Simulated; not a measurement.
Reactions of `B[Si](B)(C)[SiH3]`.

Gas-phase electronic energies from the program, PBE0-D4/def2-TZVP geometries. CCSD(T)/CBS is the MP2 limit (def2-TZVPP, def2-QZVPP) plus CCSD(T) − MP2 in def2-TZVPP, frozen cores. This one scheme is used for every species. Functionals use def2-TZVPP. Each species was taken in one conformer, which may not be the lowest. Close contacts that the SMILES don't draw, and that count in the energies: H···B 1.31 Å in `B[Si](B)(C)[SiH3]`.

```
                                                                             reaction  CCSD(T)/CBS(def2) (kJ/mol)
`B[Si](B)(C)[SiH3]` + `F[SiH](Cl)O[SiH3]` → `B[SiH](C)[SiH3]` + `B[Si](F)(Cl)O[SiH3]`                           ?
    `B[Si](B)(C)[SiH3]` + `N[SiH](F)CF` → `B[C@@H](F)[Si@@H](N)F` + `B[SiH](C)[SiH3]`                           0
                 `B[Si](B)(C)[SiH3]` + `CN[SiH2]N` → `BN[SiH2]NC` + `B[SiH](C)[SiH3]`                           ?
                          `B[Si](B)(C)[SiH3]` + `C=CF` → `BC=C` + `B[Si](C)(F)[SiH3]`                        -204
                   `B[Si](B)(C)[SiH3]` + `C=C(C)F` → `B[SiH](C)[SiH3]` + `B/C=C(/C)F`                         -15
                          `B[Si](B)(C)[SiH3]` + `FCCl` → `BCCl` + `B[Si](C)(F)[SiH3]`                        -191
                             `B[Si](B)(C)[SiH3]` + `SBS` → `BSBS` + `B[SiH](C)[SiH3]`                         -59
```

Q: Fill in the missing values. (Estimate.)

A: The calculation gave: `B[Si](B)(C)[SiH3]` + `F[SiH](Cl)O[SiH3]` → `B[SiH](C)[SiH3]` + `B[Si](F)(Cl)O[SiH3]`: +44.6 kJ/mol; `B[Si](B)(C)[SiH3]` + `CN[SiH2]N` → `BN[SiH2]NC` + `B[SiH](C)[SiH3]`: -121.7 kJ/mol.

Largest T1 diagnostic: 0.015, for `BSBS`.

Wall times of runs on species here (5 to 15 atoms): PBE0-D4/def2-TZVPP single point (17 runs), 0.6 to 7 s each on 2 to 4 threads; CCSD(T)/def2-QZVPP single point, 20 s on 4 threads; PBE0-D4/def2-TZVP relaxation (16 runs), 8 s to 2.4 min each on 2 to 4 threads; PBE0-D4/def2-TZVP vibrational analysis (14 runs), 9.5 s to 3.5 min each on 2 to 4 threads. They ran on various AMD EPYC, Arm Neoverse and Intel Xeon processors (where recorded). Some hosts were shared with other jobs. The program was a development build.
